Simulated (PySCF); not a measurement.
# Level dependence for SMILES FC(F)(F)C(F)(F)C(F)(F)I, C₃F₇I

Geometry:
```json
{"atom": "F1", "x (Å)": "-2.324", "y (Å)": "0.144", "z (Å)": "-0.753"}
{"atom": "C2", "x (Å)": "-1.371", "y (Å)": "0.034", "z (Å)": "0.159"}
{"atom": "F3", "x (Å)": "-1.497", "y (Å)": "1.019", "z (Å)": "1.033"}
{"atom": "F4", "x (Å)": "-1.511", "y (Å)": "-1.123", "z (Å)": "0.787"}
{"atom": "C5", "x (Å)": "0.006", "y (Å)": "0.114", "z (Å)": "-0.551"}
{"atom": "F6", "x (Å)": "0.112", "y (Å)": "1.340", "z (Å)": "-1.067"}
{"atom": "F7", "x (Å)": "0.009", "y (Å)": "-0.790", "z (Å)": "-1.532"}
{"atom": "C8", "x (Å)": "1.215", "y (Å)": "-0.156", "z (Å)": "0.375"}
{"atom": "F9", "x (Å)": "1.155", "y (Å)": "-1.402", "z (Å)": "0.825"}
{"atom": "F10", "x (Å)": "1.171", "y (Å)": "0.678", "z (Å)": "1.409"}
{"atom": "I11", "x (Å)": "3.076", "y (Å)": "0.124", "z (Å)": "-0.707"}
```

Two-component X2C with spin–orbit coupling, PySCF, PBE0-D3(BJ)/def2-SVP geometry. At PBE0/pcSseg-1 (x2c-TZVPall-2c with free s on I), spin–orbit X2C: σ(I, atom 11), ppm = 4248; σ(C8), ppm = 86.4; Vzz(I, atom 11), au = 13.314.

Question: How do these values move with PBE/pcJ-1 (dyall-v2z on I), spin–orbit X2C; B3LYP/pcJ-1 (dyall-v2z on I), spin–orbit X2C; BHandHLYP/pcJ-1 (dyall-v2z on I), spin–orbit X2C; KT2/pcJ-1 (dyall-v2z on I), spin–orbit X2C; PBE0/pcJ-1 (dyall-v2z on I), spin–orbit X2C?

Answer: 
| level | σ(I, atom 11), ppm | σ(C8), ppm | Vzz(I, atom 11), au | basis functions |
| --- | --- | --- | --- | --- |
| PBE/pcJ-1 (dyall-v2z on I), spin–orbit X2C | 4118 | 70.5 | 12.709 | 391 |
| B3LYP/pcJ-1 (dyall-v2z on I), spin–orbit X2C | 4078 | 81.2 | 13.579 | 391 |
| BHandHLYP/pcJ-1 (dyall-v2z on I), spin–orbit X2C | 4267 | 103.1 | 14.237 | 391 |
| KT2/pcJ-1 (dyall-v2z on I), spin–orbit X2C | 4262 | 81.8 | 12.277 | 391 |
| PBE0/pcJ-1 (dyall-v2z on I), spin–orbit X2C | 4260 | 87.3 | 13.373 | 391 |

σ(I, atom 11), ppm: from 4078 (B3LYP/pcJ-1 (dyall-v2z on I), spin–orbit X2C) to 4267 (BHandHLYP/pcJ-1 (dyall-v2z on I), spin–orbit X2C). σ(C8), ppm: from 70.5 (PBE/pcJ-1 (dyall-v2z on I), spin–orbit X2C) to 103.1 (BHandHLYP/pcJ-1 (dyall-v2z on I), spin–orbit X2C). Vzz(I, atom 11), au: from 12.277 (KT2/pcJ-1 (dyall-v2z on I), spin–orbit X2C) to 14.237 (BHandHLYP/pcJ-1 (dyall-v2z on I), spin–orbit X2C).

Timing: 6 timed runs behind this (inputs of 11 atoms) took 2.8 to 15 min of wall time each (median 11 min), on one thread of Arm Neoverse V1 or Arm Neoverse V2. Of these: PBE/pcJ-1 I:dyall-v2z NMR shielding, 2.8 min; KT2/pcJ-1 I:dyall-v2z NMR shielding, 3.1 min; B3LYP/pcJ-1 I:dyall-v2z NMR shielding, 13 min; PBE0/pcJ-1 I:dyall-v2z NMR shielding, 14 min; BHandHLYP/pcJ-1 I:dyall-v2z NMR shielding, 15 min. This isn't a like-for-like benchmark. The hosts were shared, so the times are rough.
